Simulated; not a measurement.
All-electron atom: Re III in [Kr] 4d10 4f14 5s2 5p5 5d5 6d1 (not the ground configuration).

Method: scalar-relativistic Kohn-Sham, PBE, spin-polarised, spherical densities, finite nucleus; open shells are filled with parallel spins first (spin-orbit coupling, left out, can overturn this in heavy ions); Fermi nuclear charge, rms radius 5.3698 fm; computed with a radial shooting solver on a logarithmic mesh with Libxc functionals.

Energy parts (eV):
part                       energy
total                  -454064.23
kinetic                 501581.27
electron-nucleus      -1121970.71
Hartree                 175297.98
exchange-correlation     -8972.77

Orbitals (lengths in bohr, moments of r in powers of bohr):
| orbital | occ. | eigenvalue (eV) | <r^2> | <r^4> | <1/r> |
|---|---|---|---|---|---|
| 1s up | 1 | -71663.55 | 0.0004480 | 5.459e-07 | 88.72 |
| 1s down | 1 | -71663.45 | 0.0004480 | 5.459e-07 | 88.72 |
| 2s up | 1 | -12447.73 | 0.006877 | 0.00008169 | 20.76 |
| 2s down | 1 | -12447.37 | 0.006877 | 0.00008169 | 20.76 |
| 2p up | 3 | -10869.10 | 0.005708 | 0.00006453 | 18.75 |
| 2p down | 3 | -10868.76 | 0.005708 | 0.00006452 | 18.75 |
| 3s up | 1 | -2901.986 | 0.04457 | 0.002992 | 7.691 |
| 3s down | 1 | -2901.832 | 0.04457 | 0.002992 | 7.691 |
| 3p up | 3 | -2436.270 | 0.04539 | 0.003231 | 7.086 |
| 3p down | 3 | -2436.091 | 0.04539 | 0.003230 | 7.086 |
| 3d up | 5 | -1907.582 | 0.03764 | 0.002494 | 6.690 |
| 3d down | 5 | -1907.301 | 0.03764 | 0.002493 | 6.690 |
| 4s up | 1 | -626.4808 | 0.2191 | 0.06961 | 3.274 |
| 4s down | 1 | -626.0754 | 0.2191 | 0.06957 | 3.273 |
| 4p up | 3 | -473.6686 | 0.2497 | 0.09286 | 2.971 |
| 4p down | 3 | -473.2768 | 0.2496 | 0.09264 | 2.971 |
| 4d up | 5 | -281.7391 | 0.2897 | 0.1351 | 2.647 |
| 4d down | 5 | -281.2648 | 0.2889 | 0.1339 | 2.649 |
| 5s up | 1 | -112.1252 | 1.197 | 2.089 | 1.295 |
| 5s down | 1 | -108.4719 | 1.176 | 2.020 | 1.311 |
| 5p up | 3 | -73.7017 | 1.607 | 3.881 | 1.100 |
| 5p down | 2 | -69.2855 | 1.585 | 3.809 | 1.113 |
| 4f up | 7 | -68.7681 | 0.4196 | 0.3983 | 2.161 |
| 4f down | 7 | -67.8769 | 0.4076 | 0.3681 | 2.176 |
| 5d up | 5 | -29.7731 | 3.123 | 16.30 | 0.7819 |
| 5d down | 0 | -24.9990 | 3.243 | 17.83 | 0.7740 |
| 6d up | 1 | -9.2429 | 25.30 | 919.3 | 0.2645 |

The highest occupied level is 6d up at -9.243 eV. The configuration is held as typed, so some empty levels lie below it. The density falls to 0.001 e/bohr^3 at r = 4.76 bohr. Summed over all electrons, <r^2> = 62.68 bohr^2, which gives a Langevin (diamagnetic) susceptibility term of -49.6 x 10^-6 cm^3/mol. Spin moment in Bohr magnetons: 7. The electron density at the nucleus is 1.649e+06 e/bohr^3 (large components only).

Time and hardware: the run behind this needed 0.34 s of wall time on one thread (processor not recorded).
